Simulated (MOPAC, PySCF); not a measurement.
meta-carborane, neutral singlet in the gas phase. 

Z-matrix (Å, degrees):
```
C
H 1 1.0890
B 1 1.6903 2 116.96
H 3 1.1912 1 124.01 2 -5.50
B 1 1.6903 2 116.97 3 -72.58
H 5 1.1912 1 124.01 2 5.50
C 5 1.6903 6 124.01 3 -68.21
H 7 1.0890 5 116.97 6 -5.51
B 1 1.7083 2 118.36 3 143.71
H 9 1.1947 1 119.21 2 0.00
B 7 1.7084 8 118.36 5 143.71
H 11 1.1947 7 119.21 8 0.00
B 7 1.7098 8 117.52 5 71.49
H 13 1.1942 7 119.71 8 -0.70
B 7 1.7099 8 117.53 5 -144.07
H 15 1.1942 7 119.71 8 0.70
B 1 1.7099 2 117.52 3 71.49
H 17 1.1942 1 119.71 2 -0.70
B 1 1.7099 2 117.53 3 -144.07
H 19 1.1942 1 119.71 2 0.70
B 9 1.7770 10 126.74 1 141.02
H 21 1.1966 9 122.34 10 4.37
B 9 1.7770 10 126.74 1 -141.02
H 23 1.1966 9 122.34 10 -4.38
```
Charge 0, multiplicity 1.

All levels are single points at this geometry (B3LYP-D3(BJ)/def2-SVP); Pople sets use spherical d functions. Orbital energies aren't observables, and empty levels follow the basis.

```tsv
level	HOMO (eV)	LUMO (eV)	gap (eV)	dipole (D)	vertical IE, Delta-SCF (eV)
CAM-B3LYP-D3(BJ)/def2-SVP in PySCF	-10.25	0.96	11.21	2.76	10.80
PBE-D3(BJ)/def2-SVP in PySCF	-7.80	-1.06	6.74	2.66	–
PBE0-D3(BJ)/def2-SVP in PySCF	-9.08	-0.18	8.89	2.74	10.75
B3LYP/6-31G* in PySCF	-8.63	-0.08	8.56	2.70	10.52
HF/6-31G* in PySCF	-11.09	3.66	14.75	2.88	9.92
AM1 in MOPAC	-10.14	-0.11	10.03	1.99	–
PM3 in MOPAC	-12.45	-1.24	11.21	3.84	–
PM6 in MOPAC	-10.41	-1.47	8.94	2.77	–
PM7 in MOPAC	-11.16	-2.68	8.48	3.42	–
```
